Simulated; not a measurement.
All-electron atom: Rb4+ in [Ar] 3d10 4s2 4p3 (the NIST ground configuration).

All-electron calculation, scalar-relativistic Kohn-Sham, r2SCAN, spin-polarised, spherical densities, finite nucleus; open shells are filled with parallel spins first (spin-orbit coupling, left out, can overturn this in heavy ions); meta-GGA in the generalised Kohn-Sham scheme; Fermi nuclear charge, rms radius 4.2036 fm. Program: a radial shooting solver on a logarithmic mesh with Libxc functionals.

Energy parts (hartree):
total: -2977.16593
kinetic: 3049.38046
electron-nucleus: -7112.38201
Hartree: 1185.46107
exchange-correlation: -99.62546

Orbitals (lengths in bohr, moments of r in powers of bohr; r(max) is where P^2 peaks):
orbital  occ.  eigenvalue (hartree)   r(max)       <r^4>      <r>
1s up       1             -555.8330  0.02629  0.00001237  0.04030
1s down     1             -555.8136  0.02629  0.00001237  0.04030
2s up       1             -76.31113   0.1494    0.002397   0.1777
2s down     1             -76.30708   0.1494    0.002396   0.1777
2p up       3             -67.79503   0.1196    0.001734   0.1551
2p down     3             -67.78034   0.1197    0.001734   0.1551
3s up       1             -13.13294   0.4499      0.1393   0.5089
3s down     1             -13.11688   0.4502      0.1387   0.5090
3p up       3             -10.36785   0.4458      0.1635   0.5173
3p down     3             -10.34794   0.4461      0.1618   0.5171
3d up       5              -5.81099   0.3941      0.2327   0.5236
3d down     5              -5.78547   0.3942      0.2237   0.5212
4s up       1              -2.99637    1.227       6.493    1.365
4s down     1              -2.79656    1.221       6.569    1.363
4p up       3              -2.31013    1.345       9.963    1.508
4p down     0              -2.10983    1.338       10.10    1.508
4d up       0              -1.31266    1.672       27.83    1.910
4d down     0              -1.10539    1.643       26.34    1.884
5s up       0              -1.03784    2.791       142.5    2.976

The highest occupied level is 4p up at -62.862 eV. Summed over all electrons, <r^2> = 17.97 bohr^2, which gives a Langevin (diamagnetic) susceptibility term of -14.2 x 10^-6 cm^3/mol. The density falls to 0.001 e/bohr^3 at r = 3.01 bohr. The electron density at the nucleus is 5.578e+04 e/bohr^3 (large components only). The spin density at the nucleus is -0.896 e/bohr^3 (1s -1.121, 2s 0.536, 3s 1.140, 4s -1.450). For comparison, the ionisation energy in NIST's Atomic Spectra Database is 68.4 eV (theoretical). In exact Kohn-Sham theory the highest level is minus the ionisation energy, but local and semilocal functionals leave it too shallow, through self-interaction and a potential that decays too fast; potentials with the right tail come closer.

Cost: the run behind this needed 0.21 s of wall time on one thread (processor not recorded).
